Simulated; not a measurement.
All-electron atom: the boron ion B4+ in 1s1.

Calculated with a radial shooting solver on a logarithmic mesh with Libxc functionals: scalar-relativistic Kohn-Sham, AM05, spin-polarised, spherical densities, point nucleus; open shells are filled with parallel spins first.

Energy parts (eV):
total: -336.558
kinetic: 336.123
electron-nucleus: -676.354
Hartree: 42.179
exchange-correlation: -38.507

Orbitals (lengths in bohr, moments of r in powers of bohr; r(90%) holds 90 % of the orbital's charge):
| orbital | occ. | eigenvalue (eV) | r(90%) | <r^4> |
|---|---|---|---|---|
| 1s up | 1 | -305.9706 | 0.538 | 0.03805 |

The highest occupied level is 1s up at -305.97 eV. The density falls to 0.001 e/bohr^3 at r = 1.07 bohr.

Run time: the calculation behind this needed 0.06 s on one thread (processor not recorded).
